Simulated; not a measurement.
Reactions of CH₅FOSeSi (`FCO[SiH2][SeH]`).

Isolated molecules relaxed with PBE0-D4/def2-TZVP; ΔE leaves out vibrations. CCSD(T)/CBS is the MP2 limit (def2-TZVPP, def2-QZVPP) plus CCSD(T) − MP2 in def2-TZVPP, frozen cores. This one scheme is used for every species. DFT in def2-TZVPP. For Se outer-core shells are correlated without core-valence functions, which leaves a few kJ/mol of doubt a bond. Scalar relativity is left out up to krypton. Each species was taken in one conformer, which may not be the lowest.

| reaction | PBE-D4 (kJ/mol) |
| --- | --- |
| `FCO[SiH2][SeH]` + `BN` → `NB[SeH]` + `FCO[SiH3]` | 13 |
| `FCO[SiH2][SeH]` + `OC(O)(F)[SiH3]` → `OC(F)([SiH3])[SeH]` + `O[SiH2]OCF` | -14 |
| `FCO[SiH2][SeH]` + `N=C[SiH3]` → `[SiH3][SiH2][SeH]` + `N=COCF` | 76 |
| `FCO[SiH2][SeH]` + `COC` → `COCCF` + `O[SiH2][SeH]` | -20 |

**Question.** Give the CCSD(T)/CBS values in the same order. (An estimate is asked.)

**Answer.** Computed: 13, -23, 109, -25 kJ/mol.

Largest T1 diagnostic: 0.013, for `N=COCF`.

Wall times of runs on species here: PBE0-D4/def2-TZVP vibrational analysis (10 runs), 9 s to 3 min each. They ran on 2 to 4 threads of various AMD EPYC and Arm Neoverse processors (where recorded). Some shared hosts; development build.
